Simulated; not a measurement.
`[CH3][AlH][CH2]Br` + `BB(C)O` → `[OH][AlH][CH2]Br` + `BB(C)C`  (redistribution)

Isolated molecules relaxed with PBE0-D4/def2-TZVP; ΔE leaves out vibrations. CBS: MP2 limit from def2 TZ/QZ plus the TZ coupled-cluster correction, frozen cores. Functionals use def2-TZVPP. B3LYP here is the variant with VWN-RPA as its local correlation; programs differ in this. For Br outer-core shells are correlated without core-valence functions, which leaves a few kJ/mol of doubt a bond. Scalar relativity is left out up to krypton. One conformer a species, not always the lowest. Close contacts that the SMILES don't draw, and that count in the energies: Br···Al 2.72 Å in `[OH][AlH][CH2]Br`.

`[CH3][AlH][CH2]Br`:

```xyz
10

C    -1.642   -0.480    0.110
Al   -0.190    0.739   -0.309
C     1.691    0.232   -0.010
Br    1.839   -1.557    0.766
H    -1.611   -0.767    1.166
H    -1.537   -1.411   -0.457
H    -2.627   -0.059   -0.103
H    -0.416    2.195   -0.912
H     2.280    0.209   -0.929
H     2.212    0.900    0.679
```

`BB(C)O`:

Z-matrix (Å, degrees):
```
C
B 1 1.575
H 1 1.093 2 113.8
H 1 1.094 2 111.5 3 123.7
H 1 1.097 2 108.5 3 -118.0
O 2 1.367 1 115.8 3 -144.8
B 2 1.681 1 118.7 3 36.1
H 6 0.959 2 114.4 1 -178.3
H 7 1.201 2 121.9 1 -90.6
H 7 1.200 2 122.5 1 85.1
```

`[OH][AlH][CH2]Br`:

```xyz
8

O    -0.595   -1.536   -1.265
Al    0.430   -0.294   -0.736
C     0.211    0.505    1.037
Br   -0.875    1.928    0.140
H    -1.361   -1.855   -0.794
H     1.606    0.148   -1.680
H    -0.449    0.069    1.784
H     1.033    1.033    1.514
```

`BB(C)C`:

Z-matrix (Å, degrees):
```
C
B 1 1.574
H 1 1.092 2 116.2
H 1 1.101 2 105.3 3 -117.4
H 1 1.094 2 112.9 3 127.4
C 2 1.574 1 117.9 3 -157.0
B 2 1.652 1 121.0 3 23.0
H 6 1.101 2 105.3 1 85.5
H 6 1.092 2 116.2 1 -157.1
H 6 1.094 2 112.8 1 -29.7
H 7 1.202 2 122.3 1 86.1
H 7 1.202 2 122.3 1 -93.9
```

**Question.** Is it downhill or uphill in electronic energy at CCSD(T)/CBS, and by how much? (Estimate.)

**Answer.** The program gave: Downhill: ΔE = -0.30 eV.

**Question.** What do these levels give: PBE-D4, PBE0-D4, ωB97X-V, ωB97M-V, B2PLYP, r2SCAN, PBE0, B3LYP, CCSD/def2-TZVPP, CCSD(T)/def2-TZVPP, HF/def2-QZVPP, MP2/CBS(def2)? (Estimate.)

**Answer.** Computed: PBE-D4 -0.27, PBE0-D4 -0.27, ωB97X-V -0.27, ωB97M-V -0.28, B2PLYP -0.29, r2SCAN -0.35, PBE0 -0.26, B3LYP -0.27, CCSD/def2-TZVPP -0.28, CCSD(T)/def2-TZVPP -0.29, HF/def2-QZVPP -0.28, MP2/CBS(def2) -0.33 eV.

Largest T1 diagnostic among the species: 0.012.

Wall-clock times of runs on species here (8 to 12 atoms): PBE-D4/def2-TZVPP single point (4 runs), 1.7 to 2.7 s each on 2 to 4 threads; wB97X-V/def2-TZVPP single point (4 runs), 6 to 8.5 s each on 2 to 4 threads; B97M-V/def2-TZVPP single point (2 runs), 9.5 to 10 s each on 2 threads; PBE0-D4/def2-TZVP relaxation (4 runs), 17 to 57 s each on 2 to 4 threads; MP2/def2-QZVPP single point (4 runs), 14 to 22 s each on 2 to 4 threads; PBE0-D4/def2-TZVP vibrational analysis (2 runs), 2 to 2.4 min each on 2 threads. They ran on Arm Neoverse V1 or Arm Neoverse V2. The hosts were shared, and the program was a development build.
